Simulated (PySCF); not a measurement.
**Vertical ionisation of several complexes**

Computed with PySCF 2.14.0, TPSS, def2-SVP on the ligands and scalar-relativistic core potentials on the metal (def2; Stuttgart 1997 for actinides; CRENBL for Ra), no spin-orbit coupling, vacuum. One electron is taken off at the relaxed geometry; the lower of the one or two spin states computed is given. Charges are Mulliken's.

```json
{"compound": "Pb(CH3)2", "state": "singlet", "point group": "C2v", "M–first ligand (Å)": "2.337", "ionisation energy (eV)": "7.82", "−ε(HOMO) (eV)": "5.03", "state after": "doublet", "change of charge on M (e)": "0.44", "spin on M after (e)": "0.41"}
{"compound": "BiF3", "state": "singlet", "point group": "C3v", "M–first ligand (Å)": "2.037", "ionisation energy (eV)": "11.63", "−ε(HOMO) (eV)": "8.15", "state after": "doublet", "change of charge on M (e)": "0.39", "spin on M after (e)": "0.12"}
{"compound": "TlH3", "state": "singlet", "point group": "D3h", "M–first ligand (Å)": "1.760", "ionisation energy (eV)": "10.18", "−ε(HOMO) (eV)": "7.02", "state after": "doublet", "change of charge on M (e)": "0.37", "spin on M after (e)": "0.21"}
{"compound": "Tl(NC)", "state": "singlet", "point group": "C∞v", "M–first ligand (Å)": "2.299", "ionisation energy (eV)": "9.14", "−ε(HOMO) (eV)": "5.73", "state after": "doublet", "change of charge on M (e)": "0.38", "spin on M after (e)": "0.14"}
```

Problem. What follows for compound ThOS, state singlet, point group Cs, M–first ligand (Å) 1.878?

Solution. ionisation energy (eV): 8.08, −ε(HOMO) (eV): 5.06, state after: doublet, change of charge on M (e): 0.59, spin on M after (e): 0.07.

One start shape was tried for each compound. Distances are means of the shortest metal–ligand contacts. Open shells may have lower solutions than those found. Not shown here to be minima: Pb(CH3)2, BiF3, TlH3, Tl(NC), ThOS. Ligands: NC cyanide bound by N. Where the spin on M lies well between 0 and 1 the hole is shared, which such functionals overdo.

Timing: 15 timed runs behind this (inputs of 3 to 9 atoms) needed 1.9 s to 2.3 min of wall time each (median 7.2 s), on 2 threads of various Arm Neoverse and Intel Xeon processors. The hosts were shared, so the times are rough.
